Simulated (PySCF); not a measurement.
# SMILES c1cc2ccc(-c3ncncn3)ccc-2c1, C13H9N3

Cartesian coordinates in Å; atom numbers follow the order of the lines, from 1:
```xyz
25

C    -4.355   -0.243    0.273
C    -3.470   -1.259    0.628
C    -2.166   -0.819    0.406
C    -1.008   -1.541    0.637
C     0.307   -1.161    0.437
C     0.814    0.047   -0.051
C     2.279    0.130   -0.144
N     2.832    1.263   -0.587
C     4.146    1.278   -0.646
N     4.946    0.278   -0.310
C     4.309   -0.802    0.116
N     3.005   -0.932    0.220
C     0.117    1.187   -0.463
C    -1.246    1.416   -0.492
C    -2.277    0.570   -0.124
C    -3.639    0.862   -0.182
H    -5.427   -0.302    0.340
H    -3.743   -2.225    1.011
H    -1.159   -2.541    1.029
H     1.064   -1.892    0.688
H     4.614    2.189   -1.000
H     4.914   -1.654    0.404
H     0.751    1.995   -0.803
H    -1.556    2.391   -0.853
H    -4.062    1.789   -0.524
```

Level of theory: quadratic response wB97X-D/def2-SVPD first hyperpolarisability, Taylor convention, gas phase (PySCF). Geometry: GFN2-xTB.

Task: Give the tensor of the static β(0;0,0) in the axes of these coordinates.

Result: In au, Taylor convention; rows are the first index (the induced dipole):
```
        xx     yy     zz      xy      xz    yz
x  -2002.7  +59.1  +45.9  -120.2  +132.5  +3.0
y   -120.2  +10.0   +3.2   +59.1    +3.0  -4.2
z   +132.5   -4.2   -9.8    +3.0   +45.9  +3.2
```
Norm of βᵢ = ⅓ Σⱼ (βᵢⱼⱼ + βⱼᵢⱼ + βⱼⱼᵢ): 1904.5 au, hyper-Rayleigh value 818.0 au.

The PySCF run behind this (25 atoms in its input) took 4 min of wall time on 2 threads of Arm Neoverse V1, with a peak memory of 2.3 GiB. The host was shared with other jobs.
